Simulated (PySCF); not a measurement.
A geometry optimisation, step by step.

Pivaloyl fluoride, C5H9FO.
Numbering: `[CH3:1][C:2]([CH3:3])([CH3:4])[C:5](=[O:6])[F:7]` (hydrogens: H8, H9, H10 on C1; H11, H12, H13 on C3; H14, H15, H16 on C4)

Computed by this run: PySCF, PBE0-D3(BJ)/def2-SVP geometry optimisation, gas phase; density fitting, grid level 1; the optimiser is geomeTRIC in internal coordinates, started from a GFN2-xTB structure. The frame can shift and turn from step to step; on so coarse a grid that alone can change the energy by a few meV, and forces under 0.02 eV/Å are noise.

Step 0: E = -10078.1380 eV, largest atomic force 0.972 eV/Å
```
atom  x, y, z in Å  |  force x, y, z in eV/Å
C1      0.134    1.302   -0.805   -0.147  -0.437   0.370
C2     -0.057    0.040    0.035    0.168   0.036  -0.180
C3     -0.438   -1.152   -0.855    0.067   0.337   0.359
C4      1.216   -0.282    0.829   -0.468   0.065  -0.167
C5     -1.177    0.273    1.012   -0.276  -0.689   0.627
O6     -1.858    1.221    1.178   -0.027   0.316  -0.121
F7     -1.386   -0.828    1.800    0.206   0.379  -0.414
H8      0.389    2.147   -0.171    0.093   0.371   0.208
H9      0.933    1.151   -1.526    0.338  -0.068  -0.301
H10    -0.780    1.545   -1.341   -0.339   0.147  -0.230
H11     0.368   -1.351   -1.557    0.321  -0.083  -0.309
H12    -1.343   -0.936   -1.418   -0.357   0.044  -0.265
H13    -0.606   -2.043   -0.255   -0.064  -0.349   0.190
H14     1.477    0.547    1.484    0.165   0.312   0.277
H15     1.079   -1.174    1.435   -0.020  -0.324   0.240
H16     2.042   -0.452    0.142    0.340  -0.055  -0.284
```

Step 1: E = -10078.1515 eV, largest atomic force 0.579 eV/Å
```
atom  x, y, z in Å  |  force x, y, z in eV/Å
C1      0.198    1.344   -0.701   -0.004   0.061  -0.061
C2     -0.054    0.037    0.039   -0.031  -0.040   0.129
C3     -0.377   -1.094   -0.944   -0.004  -0.070  -0.026
C4      1.157   -0.346    0.900    0.108   0.044  -0.021
C5     -1.233    0.223    0.974   -0.100   0.257  -0.510
O6     -1.765    1.234    1.287    0.058  -0.093   0.152
F7     -1.699   -0.954    1.411   -0.037  -0.128   0.302
H8      0.431    2.166   -0.008   -0.013  -0.033   0.016
H9      1.042    1.223   -1.397   -0.009   0.008   0.026
H10    -0.689    1.641   -1.281    0.033   0.008  -0.005
H11     0.466   -1.240   -1.638   -0.003   0.036   0.021
H12    -1.272   -0.863   -1.542    0.021   0.000   0.001
H13    -0.554   -2.040   -0.413    0.006   0.017  -0.044
H14     1.422    0.465    1.597   -0.020  -0.025  -0.006
H15     0.967   -1.258    1.484   -0.001  -0.021  -0.013
H16     2.024   -0.526    0.245   -0.005  -0.019   0.040
```

Step 2: E = -10078.1606 eV, largest atomic force 0.484 eV/Å
```
atom  x, y, z in Å  |  force x, y, z in eV/Å
C1      0.192    1.343   -0.706    0.011   0.019  -0.017
C2     -0.065    0.032    0.030   -0.154  -0.035  -0.088
C3     -0.371   -1.097   -0.961   -0.005   0.019  -0.005
C4      1.144   -0.347    0.900   -0.022  -0.003   0.029
C5     -1.248    0.225    0.961    0.317   0.141   0.338
O6     -1.760    1.237    1.300   -0.079   0.012  -0.187
F7     -1.649   -0.936    1.504   -0.042  -0.153  -0.068
H8      0.415    2.158   -0.004   -0.008  -0.003   0.007
H9      1.047    1.226   -1.389    0.005   0.004   0.008
H10    -0.684    1.644   -1.298    0.006  -0.003  -0.008
H11     0.482   -1.228   -1.644    0.000  -0.001  -0.002
H12    -1.259   -0.866   -1.570    0.006   0.006  -0.007
H13    -0.549   -2.049   -0.444   -0.004  -0.011   0.016
H14     1.399    0.461    1.602   -0.013  -0.005   0.006
H15     0.950   -1.263    1.478    0.000   0.004  -0.010
H16     2.019   -0.527    0.256   -0.017   0.008  -0.014
```

Step 3: E = -10078.1667 eV, largest atomic force 0.088 eV/Å
```
atom  x, y, z in Å  |  force x, y, z in eV/Å
C1      0.191    1.344   -0.705    0.011   0.004   0.006
C2     -0.064    0.033    0.032   -0.055  -0.003  -0.017
C3     -0.373   -1.096   -0.958   -0.022   0.014   0.009
C4      1.146   -0.346    0.898    0.014  -0.017  -0.001
C5     -1.238    0.225    0.970    0.044   0.064   0.042
O6     -1.772    1.233    1.285   -0.014  -0.026  -0.058
F7     -1.645   -0.943    1.501    0.016  -0.043   0.008
H8      0.414    2.159   -0.002   -0.006   0.004   0.002
H9      1.046    1.228   -1.388    0.007   0.001   0.008
H10    -0.685    1.645   -1.297    0.000  -0.007  -0.003
H11     0.478   -1.227   -1.643    0.004   0.002   0.002
H12    -1.262   -0.866   -1.565    0.003   0.005  -0.003
H13    -0.549   -2.049   -0.440   -0.002  -0.002   0.008
H14     1.401    0.460    1.602   -0.004  -0.001   0.006
H15     0.954   -1.264    1.474    0.002   0.000  -0.006
H16     2.019   -0.523    0.252    0.002   0.006  -0.002
```

Step 4: E = -10078.1686 eV, largest atomic force 0.042 eV/Å
```
atom  x, y, z in Å  |  force x, y, z in eV/Å
C1      0.190    1.346   -0.704    0.007  -0.007   0.011
C2     -0.065    0.034    0.032    0.028   0.024   0.020
C3     -0.375   -1.095   -0.957   -0.022   0.002  -0.005
C4      1.148   -0.345    0.897    0.009  -0.025  -0.017
C5     -1.236    0.222    0.971   -0.030  -0.003  -0.027
O6     -1.792    1.224    1.265   -0.017  -0.023  -0.013
F7     -1.622   -0.948    1.516    0.015   0.017   0.032
H8      0.407    2.161    0.001   -0.006   0.005  -0.001
H9      1.049    1.232   -1.383    0.004   0.003   0.004
H10    -0.685    1.644   -1.300   -0.002  -0.004  -0.003
H11     0.477   -1.226   -1.641    0.003  -0.004   0.000
H12    -1.263   -0.863   -1.565    0.001   0.001  -0.002
H13    -0.552   -2.047   -0.438    0.000   0.003   0.000
H14     1.400    0.459    1.604    0.000   0.001   0.004
H15     0.958   -1.266    1.468    0.003   0.001  -0.003
H16     2.021   -0.517    0.249    0.005   0.009   0.000
```

Step 5: E = -10078.1718 eV, largest atomic force 0.291 eV/Å
```
atom  x, y, z in Å  |  force x, y, z in eV/Å
C1      0.184    1.351   -0.699   -0.017  -0.025   0.017
C2     -0.065    0.036    0.033    0.211   0.069   0.112
C3     -0.375   -1.092   -0.955   -0.032  -0.009  -0.033
C4      1.155   -0.340    0.891   -0.021  -0.037  -0.060
C5     -1.237    0.209    0.970   -0.171  -0.204  -0.118
O6     -1.877    1.179    1.184   -0.001   0.036   0.072
F7     -1.537   -0.953    1.591    0.024   0.151   0.023
H8      0.378    2.168    0.010   -0.003   0.006  -0.007
H9      1.057    1.249   -1.360   -0.006   0.002  -0.007
H10    -0.685    1.638   -1.310   -0.005   0.004  -0.001
H11     0.479   -1.224   -1.637    0.002  -0.013   0.001
H12    -1.260   -0.856   -1.566   -0.003  -0.007   0.002
H13    -0.556   -2.043   -0.435    0.003   0.003  -0.010
H14     1.395    0.454    1.614    0.007   0.006  -0.002
H15     0.978   -1.274    1.445    0.005   0.003   0.006
H16     2.030   -0.487    0.240    0.007   0.014   0.005
```

Step 6: E = -10078.1736 eV, largest atomic force 0.182 eV/Å
```
atom  x, y, z in Å  |  force x, y, z in eV/Å
C1      0.181    1.351   -0.698   -0.013  -0.016   0.006
C2     -0.064    0.035    0.034    0.149   0.036   0.079
C3     -0.375   -1.093   -0.955   -0.021  -0.007  -0.026
C4      1.158   -0.341    0.889   -0.021  -0.022  -0.044
C5     -1.239    0.207    0.968   -0.093  -0.141  -0.068
O6     -1.886    1.176    1.171   -0.024   0.022   0.060
F7     -1.526   -0.945    1.610    0.015   0.123  -0.002
H8      0.371    2.170    0.010   -0.001   0.002  -0.005
H9      1.054    1.252   -1.359   -0.004   0.001  -0.007
H10    -0.688    1.634   -1.309   -0.002   0.002   0.002
H11     0.478   -1.226   -1.637    0.000  -0.011   0.002
H12    -1.260   -0.855   -1.566   -0.002  -0.005   0.003
H13    -0.557   -2.043   -0.435    0.002   0.001  -0.006
H14     1.397    0.451    1.615    0.007   0.003  -0.001
H15     0.984   -1.276    1.440    0.004   0.001   0.005
H16     2.032   -0.483    0.236    0.005   0.009   0.004
```

Step 7: E = -10078.1746 eV, largest atomic force 0.116 eV/Å
```
atom  x, y, z in Å  |  force x, y, z in eV/Å
C1      0.178    1.349   -0.700    0.004   0.006  -0.015
C2     -0.058    0.036    0.038   -0.036   0.039  -0.022
C3     -0.378   -1.093   -0.951   -0.003  -0.003   0.003
C4      1.165   -0.342    0.884   -0.012   0.016   0.012
C5     -1.242    0.209    0.966   -0.004  -0.035   0.092
O6     -1.912    1.166    1.156    0.049   0.057  -0.089
F7     -1.498   -0.925    1.643    0.000  -0.079   0.012
H8      0.366    2.173    0.004    0.006  -0.001   0.002
H9      1.048    1.253   -1.365   -0.003   0.001  -0.004
H10    -0.696    1.625   -1.308   -0.001   0.001   0.004
H11     0.473   -1.236   -1.634   -0.001   0.003   0.004
H12    -1.263   -0.854   -1.560    0.000   0.001   0.003
H13    -0.564   -2.043   -0.429   -0.001   0.001   0.003
H14     1.406    0.448    1.612    0.004  -0.003   0.001
H15     0.998   -1.280    1.432    0.001   0.000  -0.002
H16     2.038   -0.475    0.227   -0.002  -0.003  -0.003
```

Step 8: E = -10078.1751 eV, largest atomic force 0.065 eV/Å
```
atom  x, y, z in Å  |  force x, y, z in eV/Å
C1      0.176    1.348   -0.700    0.001   0.003  -0.005
C2     -0.058    0.035    0.039   -0.023  -0.027  -0.006
C3     -0.379   -1.095   -0.949    0.007   0.000   0.002
C4      1.166   -0.342    0.884   -0.003   0.009   0.005
C5     -1.241    0.208    0.968    0.046   0.046  -0.002
O6     -1.902    1.174    1.145   -0.028  -0.018   0.014
F7     -1.505   -0.923    1.649    0.002   0.000  -0.015
H8      0.367    2.172    0.003    0.005  -0.002  -0.001
H9      1.045    1.252   -1.368   -0.002  -0.005  -0.002
H10    -0.698    1.625   -1.306   -0.001   0.001   0.004
H11     0.472   -1.237   -1.633   -0.001   0.000   0.001
H12    -1.265   -0.855   -1.557   -0.001   0.001   0.001
H13    -0.564   -2.044   -0.427   -0.002  -0.002   0.004
H14     1.409    0.448    1.611    0.000  -0.001  -0.001
H15     1.000   -1.279    1.432    0.000  -0.002   0.000
H16     2.038   -0.475    0.226    0.000  -0.004  -0.001
```

Step 9: E = -10078.1753 eV, largest atomic force under 0.02 eV/Å
```
atom  x, y, z in Å  |  force x, y, z in eV/Å
C1      0.178    1.348   -0.702   -0.001  -0.001  -0.002
C2     -0.059    0.036    0.038    0.003   0.000   0.004
C3     -0.380   -1.095   -0.949    0.000  -0.001  -0.002
C4      1.165   -0.341    0.884   -0.002   0.001   0.000
C5     -1.239    0.210    0.969    0.002   0.000  -0.002
O6     -1.900    1.174    1.152   -0.002  -0.002   0.002
F7     -1.505   -0.925    1.642    0.000   0.006   0.000
H8      0.372    2.171    0.001    0.004  -0.001  -0.001
H9      1.045    1.249   -1.371   -0.002  -0.002  -0.003
H10    -0.697    1.627   -1.307   -0.001   0.001   0.003
H11     0.470   -1.237   -1.632   -0.001  -0.001   0.000
H12    -1.266   -0.856   -1.556   -0.001   0.000   0.001
H13    -0.565   -2.043   -0.425   -0.001   0.000   0.001
H14     1.409    0.450    1.610    0.001   0.000  -0.001
H15     0.998   -1.277    1.434    0.001   0.000   0.000
H16     2.037   -0.478    0.227    0.000  -0.001  -0.001
```

Problem. Summarise the path.

Solution. The energy falls by 3.60 kJ/mol from step 0 to step 9; nine tenths of that is first reached at step 5. It falls at every step. The largest force goes from 0.972 to under 0.02 eV/Å. Among the bonds C5–F7 changes most, from 1.370 to 1.346 Å; the atoms move by 0.022 Å rms after alignment.

Problem. Follow the three bonds and two angles with the largest change from start to end.

Solution. 
```tsv
step	E above end (kJ/mol)	largest force (eV/Å)	C5–F7 (Å)	C1–H9 (Å)	C3–H11 (Å)	C2–C5–O6 (°)	O6–C5–F7 (°)
0	3.60	0.972	1.370	1.087	1.087	130.3	118.5
1	2.30	0.579	1.339	1.101	1.101	128.1	120.5
2	1.42	0.484	1.343	1.100	1.100	128.5	119.6
3	0.83	0.088	1.346	1.100	1.100	128.5	119.9
4	0.64	0.042	1.347	1.100	1.100	128.6	120.0
5	0.34	0.291	1.351	1.100	1.100	128.8	120.1
6	0.16	0.182	1.350	1.100	1.100	128.7	120.1
7	0.07	0.116	1.346	1.100	1.101	129.3	119.5
8	0.02	0.065	1.346	1.100	1.101	128.4	120.0
9	0.00	under 0.02	1.346	1.100	1.101	128.7	119.9
```

The cost below is that of the whole optimisation. Time: 2.2 min; peak memory 0.59 GiB. Hardware: one thread of an Intel Xeon Platinum 8175M at 2.50 GHz, shared host with 96 logical CPUs at a one-minute load of 42.
